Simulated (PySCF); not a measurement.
## [Ce(Cp)]2+ at several levels of theory

Computed with PySCF 2.14.0 (density fitting, no spin-orbit coupling) at the geometry relaxed with PBE0:

```xyz
11
[Ce(Cp)]2+ (singlet in the valence; each metal's 4f electrons, 1 of them, lie in its core potential, out of spins and levels)
Ce    0.0000    0.0000   -0.7276
C     1.2097    0.0000    1.6152
C     0.3738    1.1505    1.6152
C    -0.9786    0.7110    1.6152
C    -0.9786   -0.7110    1.6152
C     0.3738   -1.1505    1.6152
H     2.3033    0.0000    1.6725
H     0.7118    2.1905    1.6725
H    -1.8634    1.3538    1.6725
H    -1.8634   -1.3538    1.6725
H     0.7117   -2.1905    1.6725
```

```csv
level,basis,state,HOMO (eV),gap (eV),charge on Ce1 (e),population of f-type functions on Ce1 (polarisation alone where 4f lies in the core),dipole about the centre of mass (D),largest force component (eV/Å)
PBE0,"Ce lcecp-1-SVP with ECP47, C def2-SVP, H def2-SVP",singlet,-16.81,4.69,1.58,0.03,3.65,0.01
TPSSh,the same,singlet,-16.19,3.72,1.57,0.03,3.56,0.28
PBE0,"Ce lcecp-1-TZVP with ECP47, C def2-TZVP, H def2-TZVP",singlet,-16.64,4.67,1.76,0.04,3.51,0.35
```

In the lcecp rows the 4f levels are missing from HOMO and gap, and the state counts the valence alone.

Charges are Mulliken's, which hang on the basis. The relaxation used the grid (50, 194), these runs (75, 302) or, all-electron (x2c bases, spin-free X2C Hamiltonian), (99, 590).

Task: A further run in the first row's basis gives HOMO (eV) -17.86, gap (eV) 6.81, charge on Ce1 (e) 1.56, population of f-type functions on Ce1 (polarisation alone where 4f lies in the core) 0.03, dipole about the centre of mass (D) 4.02, largest force component (eV/Å) 0.21. Which level was it?
A. wB97X
B. CAM-B3LYP
C. revPBE

Result: B. The others give HOMO -18.80 eV (wB97X); -15.83 eV (revPBE).

In the first row's basis the gap widens with exact exchange: 2.9 eV for revPBE (none); 3.7 to 4.7 eV for TPSSh, PBE0 (a fixed share); 6.8 to 8.9 eV for CAM-B3LYP, wB97X (rising or full at long range).

An lcecp potential fixes the number of 4f electrons, so in runs with it no electron can move into or out of that shell.

Run times: 6 timed runs behind this (inputs of 11 atoms) took 16 to 54 s of wall time each (median 20 s), on 2 threads of Arm Neoverse V1. The hosts were shared with other jobs.
